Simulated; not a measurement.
Calculated with an electronic-structure code (gas phase, PBE0-D4/def2-TZVP geometries, no zero-point term in ΔE). CCSD(T)/CBS adds triple-zeta CCSD(T) − MP2 to the extrapolated MP2 energy (def2 sets, frozen cores). Functionals use def2-TZVPP. For Se outer-core shells are correlated without core-valence functions, which leaves a few kJ/mol of doubt a bond. Scalar relativity is left out up to krypton. One conformer a species, not always the lowest.

Consider the ligand exchange at the Si–C bond: `O=C([SiH3])O[SiH3]` + `N=C[SeH]` → `[SiH3]/N=C\[SeH]` + `O=CO[SiH3]`.

```json
{"species": "`O=C([SiH3])O[SiH3]`", "B2PLYP energy (Eh)": "-770.90519"}
{"species": "`N=C[SeH]`", "B2PLYP energy (Eh)": "-2495.76961"}
{"species": "`[SiH3]/N=C\\[SeH]`", "B2PLYP energy (Eh)": "-2786.36779"}
{"species": "`O=CO[SiH3]`", "B2PLYP energy (Eh)": "-480.33095"}
```

(1) Work out ΔE.

Largest T1 diagnostic among the species: 0.016.

Answers

(1) ΔE = (-2786.36779) + (-480.33095) − (-770.90519) − (-2495.76961) = -0.02394 Eh = -62.9 kJ/mol. CCSD(T)/CBS gives -59.9 kJ/mol.

Wall times of runs on species here (6 to 11 atoms): PBE0-D4/def2-TZVPP single point (4 runs), 1.5 to 3.4 s each; CCSD(T)/def2-TZVPP single point (4 runs), 23 s to 2.7 min each. They ran on 2 to 4 threads of Arm Neoverse V1 or Arm Neoverse V2. The hosts were shared, so the times are rough. The program was a development build.
